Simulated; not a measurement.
Reactions of `CCCO`.

Program: an electronic-structure code. Geometries: PBE0-D4/def2-TZVP. ΔE: electronic, gas phase. CBS: MP2 limit from def2 TZ/QZ plus the TZ coupled-cluster correction, frozen cores. This one scheme is used for every species. Functionals use def2-TZVPP. For As, Ga, Ge outer-core shells are correlated without core-valence functions, which leaves a few kJ/mol of doubt a bond. Scalar relativity is left out up to krypton. One conformer a species, not always the lowest.

```tsv
reaction	PBE-D4 (kJ/mol)	B2PLYP (kJ/mol)	PBE0-D4 (kJ/mol)	CCSD(T)/CBS(def2) (kJ/mol)
`CCCO` + ethanol → `CCCOCC` + H₂O	-12	-11	-13	-17
`CCCO` + `C=[N][AlH2]` → `C=[N][AlH][CH2]C` + CH₃OH	-15	-13	-14	-13
`CCCO` + `C=CCCC` → `C=CCCCCCC` + H₂O	-36	-31	-39	-47
`CCCO` + `[OH][Ge][F]` → `C[O][Ge][F]` + ethanol	49	49	53	55
`CCCO` + `N[SiH3]` → `OCN[SiH3]` + ethane	5	8	7	12
`CCCO` + `FBO[SiH3]` → `OCB(F)O[SiH3]` + ethane	-38	-35	-39	-34
`CCCO` + arsine → `OCC[AsH2]` + CH₄	-15	-14	-13	-16
`CCCO` + `[Cl][GaH2]` → `C[CH2][GaH][Cl]` + CH₃OH	-17	-16	-15	-20
`CCCO` + `COB(O)O` → `COB(O)OC` + ethanol	52	51	54	56
```

Largest T1 diagnostic: 0.015, for `C[O][Ge][F]`.

Wall-clock times of runs on species here: PBE0-D4/def2-TZVP vibrational analysis (19 runs), 0.8 s to 3.2 min each. They ran on 2 to 4 threads of various AMD EPYC, Arm Neoverse and Intel Xeon processors (where recorded). Some shared hosts; development build.
